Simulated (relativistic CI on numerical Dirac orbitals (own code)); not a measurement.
**Pa LI: q coefficients and field-shift factors**

These numbers are calculated, not measured: Dirac-Coulomb-Breit CI, KLI orbitals optimised for each configuration, derivatives by finite differences, unscaled Slater integrals, QED left out (own radial code, finite nucleus).

CI space (outside the closed core [Ar] 3d10): 4s²4p⁶4d⁵, 4s²4p⁶4d⁴4f, 4s²4p⁴4d⁷, 4s4p⁶4d⁶, 4p⁶4d⁷, 4s²4p⁶4d⁴5s, 4s²4p⁶4d³5s², 4p⁶4d⁵5s². Levels of other configurations are missing.

With x = (α/α₀)² − 1 an excitation energy changes as ω = ω₀ + qx; K = 2q/ω₀ is the relative enhancement. Terms are leading LS components, so labels can repeat. The field-shift factor is F = δν/δ⟨r²⟩ for the transition from the lowest level.

Lowest level 4s²4p⁶4d⁵ ²D5/2.

```tsv
Level	ω₀ (cm⁻¹)	q (cm⁻¹)	F (GHz/fm²)
4s²4p⁶4d⁵ ⁶S5/2	377818	448100	32
4s²4p⁶4d⁵ ⁴G7/2	430268	443100	31.8
4s²4p⁶4d⁵ ⁴D3/2	434565	446400	30.5
4s²4p⁶4d⁵ ²H11/2	443176	439800	33.7
4s²4p⁶4d⁵ ²G9/2	463833	445000	32.8
4s²4p⁶4d⁵ ²D5/2	477633	449600	31.9
4s²4p⁶4d⁵ ⁴P1/2	493593	461700	30.9
4s²4p⁶4d⁵ ²F7/2	496464	446200	31.1
4s²4p⁶4d⁵ ²D3/2	570649	462800	34.4
4s²4p⁶4d⁵ ⁶S5/2	799290	889500	61.8
4s²4p⁶4d⁵ ⁴D7/2	841759	892300	62
4s²4p⁶4d⁵ ⁴G11/2	850669	888000	64.6
4s²4p⁶4d⁵ ⁴G9/2	855770	889600	62.8
```

At this charge energies of transitions that change n are usually good to better than 1 %, and those within a shell (Δn = 0) to a few per cent.

Q: Which transition from the lowest level has the largest |K|?

A: 4s²4p⁶4d⁵ ⁶S5/2 at 377818 cm⁻¹, K = 2.37.
